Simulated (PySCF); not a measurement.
Isomers of CH9ClSi3. Theory: TDDFT B3LYP/def2-SVPD, vertical, gas phase, core orbitals frozen in the response in PySCF. Geometries: GFN2-xTB; one conformer of each isolated species. Triplets are in the Tamm–Dancoff approximation.

A. `[SiH3][SiH2][SiH2]CCl`
B. `C[SiH2][SiH2][SiH2]Cl`
C. `[SiH3]C([SiH2]Cl)[SiH3]`
D. `C[SiH2][Si@H]([SiH3])Cl`

Lowest singlet levels (six at most, fewer where fewer were computed) with oscillator strengths:

1. 203 nm (f 0.007); 190 nm (f 0.112); 186 nm (f 0.060); 185 nm (f 0.043); 183 nm (f 0.012); 179 nm (f 0.012); T1 5.69 eV
2. 176 nm (f 0.015); 173 nm (f 0.004); 169 nm (f 0.037); 165 nm (f 0.020); 165 nm (f 0.010); 159 nm (f 0.012); T1 6.75 eV
3. 230 nm (f 0.004); 209 nm (f 0.006); 199 nm (f 0.137); 185 nm (f 0.017); 182 nm (f 0.032); 178 nm (f 0.017); T1 4.92 eV
4. 204 nm (f 0.050); 192 nm (f 0.003); 190 nm (f 0.064); 185 nm (f 0.009); 181 nm (f 0.090); 178 nm (f 0.034); T1 5.43 eV

Problem. Match each spectrum to its molecule.

Solution. 1 = A, 2 = C, 3 = D, 4 = B.
- A: S1 at 6.11 eV, HOMO→LUMO (96%); Löwdin shares by element: HOMO chlorine 56%, carbon 21%, silicon 12% or more; LUMO silicon 60%, hydrogen 9% or more (atoms not listed hold the other 31%); HOMO -7.88 and LUMO -0.91 eV.
- B: S1 at 6.06 eV, HOMO→LUMO (87%); Löwdin shares by element: HOMO silicon 57%, chlorine 24% (atoms not listed hold the other 19%); LUMO silicon 64%, hydrogen 8% or more (atoms not listed hold the other 28%); HOMO -7.96 and LUMO -1.02 eV.
- C: S1 at 7.03 eV, HOMO→LUMO (97%); Löwdin shares by element: HOMO chlorine 32%, carbon 26%, silicon 20% or more (atoms not listed hold the other 22%); LUMO silicon 40% or more, chlorine 17%, carbon 9% (atoms not listed hold the other 34%); HOMO -8.41 and LUMO -0.39 eV.
- D: S1 at 5.39 eV, HOMO→LUMO (98%); Löwdin shares by element: HOMO silicon 53%, chlorine 29% (atoms not listed hold the other 18%); LUMO silicon 62%, chlorine 12% (atoms not listed hold the other 26%); HOMO -7.67 and LUMO -1.29 eV.
A and B have S1 within 0.05 eV of each other; their strongest listed levels stand at 6.53 eV (f 0.112) and 6.86 eV (f 0.090).

Time and hardware: 4 timed runs behind this (TDDFT B3LYP/def2-SVPD; inputs of 14 atoms) took 43 to 49 s of wall time each, on one thread of Arm Neoverse N1 (where recorded). Some hosts were shared with other jobs.
